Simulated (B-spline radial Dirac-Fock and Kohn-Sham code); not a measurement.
# The K (1s) hole of mendelevium ions: width and yield against charge

Level of theory: independent-particle rates on relativistic LDA orbitals of the hole state (multipoles up to L = 3, Coulomb Auger matrix elements, transition energies from Dirac-Fock); a radial finite-basis atomic code. Tabulated ground configurations, configuration averages; single configurations, so decays that open only by mixing (as 1s 2s² with 1s 2p² in Be-like ions) are missing and such tiny yields are far too low.

| ion | configuration | radiative (eV) | non-radiative (eV) | yield |
| --- | --- | --- | --- | --- |
| Md | [Rn] 5f13 7s2 | 132 | 2.47 | 0.982 |
| Md⁺ | [Rn] 5f13 7s1 | 132 | 2.47 | 0.982 |
| Md²⁺ | [Rn] 5f13 | 132 | 2.47 | 0.982 |
| Md³⁺ | [Rn] 5f12 | 132 | 2.47 | 0.982 |
| Md⁴⁺ | [Rn] 5f11 | 132 | 2.47 | 0.982 |
| Md⁵⁺ | [Rn] 5f10 | 132 | 2.48 | 0.982 |
| Md⁶⁺ | [Rn] 5f9 | 132 | 2.48 | 0.982 |
| Md⁷⁺ | [Rn] 5f8 | 132 | 2.48 | 0.982 |

Values without a named source are computed, but for edge energies of neutral atoms, which are taken from tables.
